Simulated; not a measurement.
C₂H₆BClGe, SMILES `C[B]1[CH2][GeH]1[Cl]` at its PBE0-D4/def2-TZVP geometry, where that method's forces vanish. The species carries charge 0 and has multiplicity 1.

```json
{"atom": "C1", "x (Å)": "1.560", "y (Å)": "0.831", "z (Å)": "-0.217"}
{"atom": "B2", "x (Å)": "0.179", "y (Å)": "0.165", "z (Å)": "-0.447"}
{"atom": "C3", "x (Å)": "-0.383", "y (Å)": "-1.166", "z (Å)": "-0.678"}
{"atom": "Ge4", "x (Å)": "-1.536", "y (Å)": "0.343", "z (Å)": "0.549"}
{"atom": "Cl5", "x (Å)": "-1.452", "y (Å)": "0.429", "z (Å)": "2.711"}
{"atom": "H6", "x (Å)": "2.383", "y (Å)": "0.145", "z (Å)": "-0.438"}
{"atom": "H7", "x (Å)": "1.673", "y (Å)": "1.202", "z (Å)": "0.806"}
{"atom": "H8", "x (Å)": "1.668", "y (Å)": "1.700", "z (Å)": "-0.874"}
{"atom": "H9", "x (Å)": "0.226", "y (Å)": "-2.066", "z (Å)": "-0.586"}
{"atom": "H10", "x (Å)": "-1.373", "y (Å)": "-1.392", "z (Å)": "-1.072"}
{"atom": "H11", "x (Å)": "-2.945", "y (Å)": "-0.191", "z (Å)": "0.246"}
```

Question: For each bond, give half the difference of the two atoms' forces along it (eV/Å; positive pushes the atoms apart) under PBE-D4, r2SCAN-D4, B3LYP-D4, ωB97M-V in def2-TZVPP. (An estimate is asked.)

Answer: the program gave:
```
   bond  length (Å)  PBE-D4  r2SCAN-D4  B3LYP-D4  ωB97M-V
  C1–B2       1.551   -0.15      -0.06      0.07     0.16
  C1–H6       1.093    0.14       0.00     -0.02    -0.07
  C1–H7       1.093    0.12      -0.01     -0.04    -0.07
  C1–H8       1.095    0.14      -0.01     -0.04    -0.07
  B2–C3       1.463    0.09       0.05     -0.03    -0.07
 B2–Ge4       1.991    0.06       0.07      0.12    -0.01
 C3–Ge4       2.261    0.13       0.04      0.23    -0.04
  C3–H9       1.091    0.08       0.01     -0.11    -0.07
 C3–H10       1.090    0.11      -0.06     -0.06    -0.04
Ge4–Cl5       2.165    0.23       0.07      0.23     0.07
Ge4–H11       1.537    0.12      -0.06     -0.07    -0.14
```

B3LYP here is the variant with VWN-RPA as its local correlation; programs differ in this.

Wall times of runs on this molecule (11 atoms): PBE-D4/def2-TZVPP single point, 3.3 s; PBE0-D4/def2-TZVPP single point, 4.5 s; r2SCAN-D4/def2-TZVPP single point, 7 s; B97M-V/def2-TZVPP single point, 12 s; PBE0-D4/def2-TZVP relaxation, 56 s; PBE0-D4/def2-TZVP vibrational analysis, 3.7 min. They ran on 4 threads of Arm Neoverse V2. The hosts were shared, so the times are rough. The program was a development build.
